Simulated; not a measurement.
Values are calculated unless marked as measured or tabulated.
How relativity changes the ionisation of neutral fermium ([Rn] 5f12 7s2) to Fm+ ([Rn] 5f12 7s1). Spin-unpolarised spherical Kohn-Sham, PBEsol, point nucleus unless stated (finite: rms radius 5.8852 fm), a radial shooting solver on a logarithmic mesh with Libxc functionals. A level marked "c x" has the speed of light scaled by that factor and shares open shells by 2j + 1; other Dirac levels either fill j = l - 1/2 first or share by 2j + 1.

| level | E(Fm) (hartree) | E(Fm+) (hartree) | IE (eV) | HOMO | <r> HOMO (bohr) |
|---|---|---|---|---|---|
| non-rel. | -31281.9338 | -31281.7291 | 5.568 | 7s | 4.606 |
| scalar-rel. | -34725.5826 | -34725.3344 | 6.755 | 7s | 3.827 |
| scalar-rel., finite nucleus | -34684.7201 | -34684.4725 | 6.738 | 7s | 3.836 |
| Dirac, 2j+1 shares | -34914.9948 | -34914.7456 | 6.783 | 5f7/2 | 1.155 |
| Dirac, low j first | -34915.0564 | -34914.8073 | 6.778 | 5f7/2 | 1.157 |
| Dirac, 2j+1 shares, finite nucleus | -34873.0156 | -34872.7670 | 6.765 | 5f7/2 | 1.154 |
| Dirac, c x 1.25 | -33313.1526 | -33312.9264 | 6.154 | 7s1/2 | 4.171 |
| Dirac, c x 1.5 | -32608.4216 | -32608.2037 | 5.929 | 7s1/2 | 4.323 |

NIST Atomic Spectra Database: 6.5 eV (semi-empirical). The relativistic part of the total energy of Fm is -3591 hartree (Dirac, 2j+1 shares, finite nucleus), 11 % of the non-relativistic value. Spin polarisation and multiplet splitting of open shells are left out at every level.

Beside tabulated values, note that relativity, absent from the non-relativistic runs, is large for the heavy elements, and spin-unpolarised runs miss the spin-polarisation part of the exchange energy of open shells, and scalar-relativistic runs lack spin-orbit coupling.

Run times: 16 timed runs behind this needed 0.15 to 0.26 s of wall time each (median 0.23 s), on one thread (processor not recorded).
